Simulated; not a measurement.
The numbers below are computed, except where a source is named.
Q: Species: Sg2+. Configuration: [Rn] 5f14 6d3 7s1. Code: a radial shooting solver on a logarithmic mesh with Libxc functionals. Model: non-relativistic Kohn-Sham, LB94 model potential, spin-polarised, spherical densities, point nucleus; open shells are filled with parallel spins first (spin-orbit coupling, left out, can overturn this in heavy ions); relativity is left out, which matters for an element this heavy. Some entries of the table are withheld. Estimate them.

orbital,occ.,eigenvalue (hartree),<r^2> (bohr^2),<r> (bohr)
1s up,1,-4965.065,0.0002709,0.01424
1s down,1,-4965.064,0.0002709,0.01424
2s up,1,-887.6106,0.004113,0.05928
2s down,1,-887.6082,0.004113,0.05928
2p up,3,-863.2359,0.003007,0.04989
2p down,3,-863.2345,0.003007,0.04989
3s up,1,-235.3094,0.02424,0.1460
3s down,1,-235.3083,0.02424,0.1460
3p up,3,-222.9034,0.02195,0.1379
3p down,3,-222.9019,0.02195,0.1379
3d up,5,-199.6199,0.01638,0.1188
3d down,5,-199.6173,0.01638,0.1188
4s up,1,-64.84387,0.1037,0.3040
4s down,1,-64.84221,0.1037,0.3040
4p up,3,-58.79843,0.1026,0.3013
4p down,3,-58.79654,0.1026,0.3013
4d up,5,-47.42895,0.09829,0.2930
4d down,5,-47.42671,0.09829,0.2930
4f up,7,-31.44895,0.08530,0.2722
4f down,7,-31.44688,0.08530,0.2722
5s up,1,-15.40123,0.4082,0.6048
5s down,1,-15.39478,0.4085,0.6050
5p up,3,-12.85255,0.4341,0.6224
5p down,3,-12.84698,0.4345,0.6226
5d up,5,-8.26479,0.5033,0.6668
5d down,5,-8.26174,0.5041,0.6673
6s down,1,-2.98791,1.939,1.319
6s up,1,-2.97260,1.940,1.319
5f down,7,-2.59390,0.7734,0.8122
5f up,7,-2.59046,0.7705,0.8108
6p down,3,-2.21611,2.372,1.454
6p up,3,-2.20137,2.368,1.454
6d down,0,(1),(2),(3)
6d up,3,(4),(5),(6)
7s down,0,-0.86155,10.53,3.082
7s up,1,-0.83416,10.58,3.086

A: 
(1) 6d down eigenvalue (hartree): -1.07783
(2) 6d down <r^2> (bohr^2): 4.330
(3) 6d down <r> (bohr): 1.948
(4) 6d up eigenvalue (hartree): -1.06085
(5) 6d up <r^2> (bohr^2): 4.278
(6) 6d up <r> (bohr): 1.937

The run behind this took 0.4 s of wall time on one thread (processor not recorded).
